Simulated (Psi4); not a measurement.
ClSn (SMILES [Cl][Sn]), doublet, geometry from GFN2-xTB (such geometries of metal compounds can be far from the true shape) (all electrons, no relativity); WB97X/STO-3G (Psi4).

This input is right and runs as meant.

Psi4 was given this input:
```
memory 2 GB

molecule {
0 2
Sn   -0.00000000   -0.00000000   -0.60000371
Cl    0.00000000    0.00000000    1.76471678
}

set {
  basis sto-3g
  reference uks
  scf_type pk
}

energy('wb97x')
print_variables()
```

It converges to -6420.66170 Eh.

Edit:
```diff
 set {
-  basis sto-3g
+  basis 6-311g**
   reference uks
```

What happens when this is run?

6-311G** has no functions for one of the elements. The program stops before any SCF cycle: `psi4.driver.qcdb.exceptions.BasisSetNotFound: BasisSet::construct: Unable to find a basis set for atom 1 for key BASIS among:`.

Edit:
```diff
   reference uks
-  scf_type pk
+  scf_type rijcosx
 }
```

What happens when this is run?

scf_type has a value that isn't offered. The program stops before any SCF cycle: `Fatal Error: RIJCOSX is not a valid choice`.

Edit:
```diff
 molecule {
-0 2
+0 4
```

What happens when this is run?

The multiplicity was typed as 4. The run ends without an error, but with the wrong result: -6420.56149 Eh against -6420.66170 Eh for the correct input (62.9 kcal/mol). Signs: <S^2> 3.75 in place of 0.75.

Edit:
```diff
-energy('wb97x')
+energy('wb9x7')
 print_variables()
```

What does the program do after this edit?

The functional is misspelt as wb9x7. The program stops before any SCF cycle: `psi4.driver.p4util.exceptions.MissingMethodError: Method=wb9x7 is not available for any derivative level. Did you mean? wb97 wb97x wb97xv`.
